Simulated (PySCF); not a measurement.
**Mayer bond orders and bond lengths**

Species: BCl2Ph, C6H5BCl2.
Z-matrix (Å and degrees, PBE0-D3(BJ)/def2-SVP geometry), rows numbered from 1:
```
B 
Cl  1  1.7578
Cl  1  1.7575  2  117.10
C   1  1.5472  2  121.46  3   179.84
C   4  1.4074  1  120.95  2    -1.53
C   5  1.3908  4  121.03  1  -179.89
C   6  1.3955  5  119.86  4    -0.16
C   7  1.3955  6  120.11  5     0.07
C   8  1.3908  7  119.86  6     0.07
H   5  1.0926  4  119.13  1     0.01
H   6  1.0925  5  120.06  4   179.85
H   7  1.0930  6  119.95  5  -179.94
H   8  1.0925  7  120.09  6  -179.96
H   9  1.0926  4  119.14  1    -0.04
```

Bond orders from the PBE0/pcSseg-1 density (PySCF). One conformer (not necessarily the lowest) at the PBE0-D3(BJ)/def2-SVP geometry, without solvent, vibrations or thermal averaging.

Task: Give the Mayer order of every bond, beside its length.

Result: 
```csv
bond,length (Å),Mayer order
B1–Cl2,1.758,1.104
B1–Cl3,1.758,1.105
B1–C4,1.547,1.005
C4–C5,1.407,1.391
C4–C9,1.408,1.391
C5–C6,1.391,1.460
C5–H10,1.093,0.962
C6–C7,1.396,1.413
C6–H11,1.092,0.964
C7–C8,1.395,1.413
C7–H12,1.093,0.965
C8–C9,1.391,1.461
C8–H13,1.093,0.964
C9–H14,1.093,0.962
```

Bonds between the same two heavy elements. B–Cl: all 2 within 0.02 of one another (1.104 to 1.105). C–C: lowest C4–C5 and C4–C9 (1.391, 1.407 Å), highest C8–C9 and C5–C6 (1.461, 1.391 Å). Bonds named together lie within 0.004.

Task: Sum the orders of all bonds at each heavy atom with more than one neighbour.

Result: B1 3.214, C4 3.787, C5 3.813, C6 3.837, C7 3.791, C8 3.838, C9 3.814. Orders between atoms that aren't bonded are not in these sums.

The Mayer order sums products of elements of PS (density times overlap matrix) between the two atoms' basis functions, so it depends on the basis set.

The run behind these numbers computed NMR shieldings as well. On Intel Xeon at 2.50 GHz, one thread, shared host with 64 logical CPUs at a one-minute load of 54, this took 89 s wall (with the writing of density and orbital grids) and 1.1 GiB of memory at its peak.
